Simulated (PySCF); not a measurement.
PySCF input for C2H4ClFSi2, SMILES [SiH2](C#C[SiH2]F)Cl, PBE/def2-TZVP. Geometry optimised at PBE0-D3(BJ)/def2-SVP. This is a generated structure with no PubChem entry under its InChIKey; it may be hypothetical.

```python
import numpy as np
from pyscf import gto, scf, dft, lo
from pyscf.data import radii
from pyscf.prop.polarizability import rks as pol

mol = gto.M(
    atom='''
    Si    2.73744584    0.57600152   -0.43219222
    F     3.71380856   -0.71854987   -0.41124052
    C     1.01765460    0.01703196   -0.14010887
    C    -0.13892345   -0.33403972    0.05349505
    Si   -1.86445120   -0.87720335    0.34453628
    Cl   -3.09779898    0.77706864    0.33124476
    H     2.83054739    1.21286878   -1.76969552
    H     3.15138226    1.49419736    0.65810654
    H    -2.28169716   -1.79669995   -0.74474204
    H    -1.95623844   -1.53471213    1.67320087
    ''',
    basis='def2-TZVP',
    charge=0,
    spin=0,
    max_memory=1600,
    verbose=4,
)
mf = dft.RKS(mol, xc='pbe').density_fit(auxbasis='def2-universal-jkfit')
mf.grids.level = 3
mf.conv_tol = 1e-10
mf.max_cycle = 100
mf.kernel()
mf.analyze()

# [left out here: the lines that compute and print the populations, bond orders and multipoles]
```

Program output:

```
PySCF version 2.14.0

[INPUT] verbose = 4
[INPUT] num. atoms = 10
[INPUT] num. electrons = 70
[INPUT] charge = 0
[INPUT] spin (= nelec alpha-beta = 2S) = 0
[INPUT] symmetry False subgroup None
[INPUT] Mole.unit = angstrom
[INPUT] Symbol           X                Y                Z      unit          X                Y                Z       unit  Magmom
[INPUT]  1 Si     2.737445840000   0.576001520000  -0.432192220000 AA    5.173022918430   1.088485120133  -0.816724928968 Bohr   0.0
[INPUT]  2 F      3.713808560000  -0.718549870000  -0.411240520000 AA    7.018081057465  -1.357862461142  -0.777131954124 Bohr   0.0
[INPUT]  3 C      1.017654600000   0.017031960000  -0.140108870000 AA    1.923088483404   0.032185739765  -0.264767391922 Bohr   0.0
[INPUT]  4 C     -0.138923450000  -0.334039720000   0.053495050000 AA   -0.262527272780  -0.631243585526   0.101090993520 Bohr   0.0
[INPUT]  5 Si    -1.864451200000  -0.877203350000   0.344536280000 AA   -3.523302140617  -1.657674087051   0.651079209176 Bohr   0.0
[INPUT]  6 Cl    -3.097798980000   0.777068640000   0.331244760000 AA   -5.853991661157   1.468446909588   0.625961876597 Bohr   0.0
[INPUT]  7 H      2.830547390000   1.212868780000  -1.769695520000 AA    5.348959349702   2.291989819235  -3.344239856670 Bohr   0.0
[INPUT]  8 H      3.151382260000   1.494197360000   0.658106540000 AA    5.955249385213   2.823623786448   1.243641121385 Bohr   0.0
[INPUT]  9 H     -2.281697160000  -1.796699950000  -0.744742040000 AA   -4.311782731598  -3.395270833520  -1.407358489050 Bohr   0.0
[INPUT] 10 H     -1.956238440000  -1.534712130000   1.673200870000 AA   -3.696754885946  -2.900185605748   3.161891395684 Bohr   0.0

nuclear repulsion = 357.110189758016
number of shells = 88
number of NR pGTOs = 359
number of NR cGTOs = 228
basis = def2-TZVP
ecp = {}


[settings echo left out]
init E= -1217.42395734529
  HOMO = -0.321193544864306  LUMO = -0.131197390934219  gap/eV = 5.17006
 [note: initial guess; at convergence E = -1217.1277, HOMO = -0.2710 and LUMO = -0.0960 hartree]
[...]
MO #200 energy= 4.62036863798613   occ= 0
MO #201 energy= 4.71712159814078   occ= 0
MO #202 energy= 5.97748500138714   occ= 0
MO #203 energy= 6.02600619511803   occ= 0
MO #204 energy= 6.08153989999745   occ= 0
MO #205 energy= 6.10044593536574   occ= 0
MO #206 energy= 6.40604358539724   occ= 0
MO #207 energy= 6.54915798179577   occ= 0
MO #208 energy= 6.72522867677504   occ= 0
MO #209 energy= 6.72675233783674   occ= 0
MO #210 energy= 6.73880960363505   occ= 0
MO #211 energy= 6.7494169866112    occ= 0
MO #212 energy= 6.77087341500022   occ= 0
MO #213 energy= 6.80961804569143   occ= 0
MO #214 energy= 7.05334055670911   occ= 0
MO #215 energy= 8.14732850580837   occ= 0
MO #216 energy= 8.1668990000127    occ= 0
MO #217 energy= 8.38936599930472   occ= 0
MO #218 energy= 8.41095914054987   occ= 0
MO #219 energy= 8.58348017444941   occ= 0
MO #220 energy= 10.5497142717741   occ= 0
MO #221 energy= 10.5524662118875   occ= 0
MO #222 energy= 10.6713840820197   occ= 0
MO #223 energy= 11.3054383289916   occ= 0
MO #224 energy= 11.4899732377266   occ= 0
MO #225 energy= 22.0402071017367   occ= 0
MO #226 energy= 22.5874084312128   occ= 0
MO #227 energy= 24.6468995373365   occ= 0
MO #228 energy= 56.4075589342197   occ= 0
 ** Mulliken pop on meta-lowdin orthogonal AOs  **
 ** Mulliken pop  **
pop of  0 Si 1s           1.99998
pop of  0 Si 2s           1.99956
pop of  0 Si 3s           0.99606
pop of  0 Si 4s           0.00717
pop of  0 Si 5s           0.00045
pop of  0 Si 2px          1.99979
pop of  0 Si 2py          1.99979
pop of  0 Si 2pz          1.99980
pop of  0 Si 3px          0.57088
pop of  0 Si 3py          0.55324
pop of  0 Si 3pz          0.85900
pop of  0 Si 4px          0.01088
pop of  0 Si 4py          0.01357
pop of  0 Si 4pz          0.01362
pop of  0 Si 5px          0.00221
pop of  0 Si 5py          0.00131
pop of  0 Si 5pz          0.00038
pop of  0 Si 6px          0.00019
pop of  0 Si 6py          0.00015
pop of  0 Si 6pz          0.00008
pop of  0 Si 3dxy         0.00639
pop of  0 Si 3dyz         0.01441
pop of  0 Si 3dz^2        0.00570
pop of  0 Si 3dxz         0.00762
pop of  0 Si 3dx2-y2      0.01214
pop of  0 Si 4dxy         0.00313
pop of  0 Si 4dyz         0.00259
pop of  0 Si 4dz^2        0.00216
pop of  0 Si 4dxz         0.00086
pop of  0 Si 4dx2-y2      0.00227
pop of  0 Si 4f-3         0.00059
pop of  0 Si 4f-2         0.00020
pop of  0 Si 4f-1         0.00092
pop of  0 Si 4f+0         0.00035
pop of  0 Si 4f+1         0.00023
pop of  0 Si 4f+2         0.00025
pop of  0 Si 4f+3         0.00079
pop of  1 F 1s            1.99995
pop of  1 F 2s            1.84786
pop of  1 F 3s            0.00165
pop of  1 F 4s            0.00047
pop of  1 F 5s            0.00005
pop of  1 F 2px           1.86284
pop of  1 F 2py           1.82244
pop of  1 F 2pz           1.92568
pop of  1 F 3px           0.00139
pop of  1 F 3py           0.00102
pop of  1 F 3pz           0.00262
pop of  1 F 4px           0.00041
pop of  1 F 4py           0.00065
pop of  1 F 4pz           0.00011
pop of  1 F 3dxy          0.00325
pop of  1 F 3dyz          0.00116
pop of  1 F 3dz^2         0.00113
pop of  1 F 3dxz          0.00069
pop of  1 F 3dx2-y2       0.00196
pop of  1 F 4dxy          0.00060
pop of  1 F 4dyz          0.00018
pop of  1 F 4dz^2         0.00022
pop of  1 F 4dxz          0.00012
pop of  1 F 4dx2-y2       0.00032
pop of  1 F 4f-3          0.00007
pop of  1 F 4f-2          0.00004
pop of  1 F 4f-1          0.00004
pop of  1 F 4f+0          0.00002
pop of  1 F 4f+1          0.00002
pop of  1 F 4f+2          0.00000
pop of  1 F 4f+3          0.00010
pop of  2 C 1s            1.99985
pop of  2 C 2s            1.09560
pop of  2 C 3s            0.00526
pop of  2 C 4s            0.00147
pop of  2 C 5s            0.00025
pop of  2 C 2px           1.17468
pop of  2 C 2py           0.98207
pop of  2 C 2pz           0.97897
pop of  2 C 3px           0.00357
pop of  2 C 3py           0.00150
pop of  2 C 3pz           0.00173
pop of  2 C 4px           0.00231
pop of  2 C 4py           0.00059
pop of  2 C 4pz           0.00060
pop of  2 C 3dxy          0.00145
pop of  2 C 3dyz          0.00029
pop of  2 C 3dz^2         0.00102
pop of  2 C 3dxz          0.00033
pop of  2 C 3dx2-y2       0.00220
pop of  2 C 4dxy          0.00054
pop of  2 C 4dyz          0.00018
pop of  2 C 4dz^2         0.00014
pop of  2 C 4dxz          0.00060
pop of  2 C 4dx2-y2       0.00043
pop of  2 C 4f-3          0.00134
pop of  2 C 4f-2          0.00023
pop of  2 C 4f-1          0.00012
pop of  2 C 4f+0          0.00029
pop of  2 C 4f+1          0.00085
pop of  2 C 4f+2          0.00035
pop of  2 C 4f+3          0.00095
pop of  3 C 1s            1.99985
pop of  3 C 2s            1.09042
pop of  3 C 3s            0.00538
pop of  3 C 4s            0.00127
pop of  3 C 5s            0.00022
pop of  3 C 2px           1.16611
pop of  3 C 2py           0.97455
pop of  3 C 2pz           0.98565
pop of  3 C 3px           0.00364
pop of  3 C 3py           0.00169
pop of  3 C 3pz           0.00186
pop of  3 C 4px           0.00206
pop of  3 C 4py           0.00074
pop of  3 C 4pz           0.00059
pop of  3 C 3dxy          0.00136
pop of  3 C 3dyz          0.00025
pop of  3 C 3dz^2         0.00102
pop of  3 C 3dxz          0.00032
pop of  3 C 3dx2-y2       0.00220
pop of  3 C 4dxy          0.00052
pop of  3 C 4dyz          0.00015
pop of  3 C 4dz^2         0.00015
pop of  3 C 4dxz          0.00063
pop of  3 C 4dx2-y2       0.00043
pop of  3 C 4f-3          0.00128
pop of  3 C 4f-2          0.00021
pop of  3 C 4f-1          0.00011
pop of  3 C 4f+0          0.00029
pop of  3 C 4f+1          0.00084
pop of  3 C 4f+2          0.00035
pop of  3 C 4f+3          0.00094
pop of  4 Si 1s           1.99998
pop of  4 Si 2s           1.99956
pop of  4 Si 3s           1.04385
pop of  4 Si 4s           0.00670
pop of  4 Si 5s           0.00032
pop of  4 Si 2px          1.99979
pop of  4 Si 2py          1.99978
pop of  4 Si 2pz          1.99980
pop of  4 Si 3px          0.64263
pop of  4 Si 3py          0.66786
pop of  4 Si 3pz          0.88802
pop of  4 Si 4px          0.01089
pop of  4 Si 4py          0.01368
pop of  4 Si 4pz          0.01179
pop of  4 Si 5px          0.00163
pop of  4 Si 5py          0.00046
pop of  4 Si 5pz          0.00045
pop of  4 Si 6px          0.00014
pop of  4 Si 6py          0.00007
pop of  4 Si 6pz          0.00008
pop of  4 Si 3dxy         0.00730
pop of  4 Si 3dyz         0.01144
pop of  4 Si 3dz^2        0.00628
pop of  4 Si 3dxz         0.00704
pop of  4 Si 3dx2-y2      0.00985
pop of  4 Si 4dxy         0.00220
pop of  4 Si 4dyz         0.00241
pop of  4 Si 4dz^2        0.00169
pop of  4 Si 4dxz         0.00060
pop of  4 Si 4dx2-y2      0.00167
pop of  4 Si 4f-3         0.00073
pop of  4 Si 4f-2         0.00022
pop of  4 Si 4f-1         0.00135
pop of  4 Si 4f+0         0.00040
pop of  4 Si 4f+1         0.00020
pop of  4 Si 4f+2         0.00023
pop of  4 Si 4f+3         0.00099
pop of  5 Cl 1s           1.99999
pop of  5 Cl 2s           1.99963
pop of  5 Cl 3s           1.86328
pop of  5 Cl 4s           0.00124
pop of  5 Cl 5s           0.00021
pop of  5 Cl 2px          1.99988
pop of  5 Cl 2py          1.99988
pop of  5 Cl 2pz          1.99989
pop of  5 Cl 3px          1.77667
pop of  5 Cl 3py          1.66806
pop of  5 Cl 3pz          1.92945
pop of  5 Cl 4px          0.00152
pop of  5 Cl 4py          0.00203
pop of  5 Cl 4pz          0.00171
pop of  5 Cl 5px          0.00023
pop of  5 Cl 5py          0.00034
pop of  5 Cl 5pz          0.00013
pop of  5 Cl 6px          0.00009
pop of  5 Cl 6py          0.00010
pop of  5 Cl 6pz          0.00013
pop of  5 Cl 3dxy         0.00848
pop of  5 Cl 3dyz         0.00236
pop of  5 Cl 3dz^2        0.00303
pop of  5 Cl 3dxz         0.00130
pop of  5 Cl 3dx2-y2      0.00413
pop of  5 Cl 4dxy         0.00041
pop of  5 Cl 4dyz         0.00022
pop of  5 Cl 4dz^2        0.00016
pop of  5 Cl 4dxz         0.00020
pop of  5 Cl 4dx2-y2      0.00034
pop of  5 Cl 4f-3         0.00037
pop of  5 Cl 4f-2         0.00020
pop of  5 Cl 4f-1         0.00025
pop of  5 Cl 4f+0         0.00013
pop of  5 Cl 4f+1         0.00015
pop of  5 Cl 4f+2         0.00003
pop of  5 Cl 4f+3         0.00059
pop of  6 H 1s            1.07949
pop of  6 H 2s            0.00435
pop of  6 H 3s            0.00096
pop of  6 H 2px           0.00023
pop of  6 H 2py           0.00070
pop of  6 H 2pz           0.00373
pop of  7 H 1s            1.07947
pop of  7 H 2s            0.00435
pop of  7 H 3s            0.00096
pop of  7 H 2px           0.00060
pop of  7 H 2py           0.00148
pop of  7 H 2pz           0.00258
pop of  8 H 1s            1.06104
pop of  8 H 2s            0.00455
pop of  8 H 3s            0.00094
pop of  8 H 2px           0.00053
pop of  8 H 2py           0.00138
pop of  8 H 2pz           0.00235
pop of  9 H 1s            1.06102
pop of  9 H 2s            0.00455
pop of  9 H 3s            0.00094
pop of  9 H 2px           0.00021
pop of  9 H 2py           0.00069
pop of  9 H 2pz           0.00336
 [note: PySCF takes these on meta-Lowdin orbitals]
 ** Mulliken atomic charges  **
charge of    0Si =      0.91127
charge of    1F =     -0.47703
charge of    2C =     -0.25977
charge of    3C =     -0.24510
charge of    4Si =      0.65793
charge of    5Cl =     -0.26683
charge of    6H =     -0.08946
charge of    7H =     -0.08945
charge of    8H =     -0.07079
charge of    9H =     -0.07076
Dipole moment(X, Y, Z, Debye): -0.19737,  0.14787,  0.00132
Mulliken charges [ 0.4713 -0.2837 -0.1638 -0.1215  0.3618 -0.2086 -0.0244 -0.0244 -0.0033
 -0.0033] spin [0. 0. 0. 0. 0. 0. 0. 0. 0. 0.]
lowdin charges [ 0.1967  0.0137 -0.1651 -0.1773 -0.0232  0.2384 -0.0244 -0.0243 -0.0172
 -0.0172] spin [0. 0. 0. 0. 0. 0. 0. 0. 0. 0.]
meta_lowdin charges [ 0.9113 -0.477  -0.2598 -0.2451  0.6579 -0.2668 -0.0895 -0.0894 -0.0708
 -0.0708] spin [0. 0. 0. 0. 0. 0. 0. 0. 0. 0.]
IAO charges [ 1.0732 -0.5141 -0.3144 -0.2974  0.7967 -0.2915 -0.1246 -0.1246 -0.1017
 -0.1016] spin [0. 0. 0. 0. 0. 0. 0. 0. 0. 0.]
bond order Si1-F2: Mayer 1.147, Wiberg (Lowdin) 1.738
bond order Si1-C3: Mayer 1.026, Wiberg (Lowdin) 1.191
bond order Si1-C4: Mayer 0.099, Wiberg (Lowdin) 0.309
bond order C3-C4: Mayer 2.504, Wiberg (Lowdin) 2.799
bond order C3-Si5: Mayer 0.132, Wiberg (Lowdin) 0.305
bond order C4-Si5: Mayer 1.008, Wiberg (Lowdin) 1.209
bond order Si5-Cl6: Mayer 1.191, Wiberg (Lowdin) 1.851
bond order Si1-H7: Mayer 0.921, Wiberg (Lowdin) 0.921
bond order Si1-H8: Mayer 0.921, Wiberg (Lowdin) 0.921
bond order Si5-H9: Mayer 0.920, Wiberg (Lowdin) 0.919
bond order Si5-H10: Mayer 0.920, Wiberg (Lowdin) 0.919
dipole / D [-0.1974  0.1479  0.0013] traceless quadrupole (Buckingham) / D A [[-4.336  10.0791 -0.3842]
 [10.0791  2.7707 -1.4978]
 [-0.3842 -1.4978  1.5653]]
ESP charges [ 0.4879 -0.2232 -0.207  -0.0014  0.0686 -0.0902 -0.0544 -0.0547  0.0376
  0.0367]
Isotropic polarizability 88.1669316975
Polarizability anisotropy 53.2763481195
 [note: both in bohr^3; this anisotropy uses only the diagonal of the tensor in the input axes. The off-diagonal elements (xy 9.08, xz -8.86, yz -2.28) are left out, so the rotation-invariant anisotropy is larger]
```

The calculation finished and met its thresholds.

Cost: roughly 2.3 core-minutes.
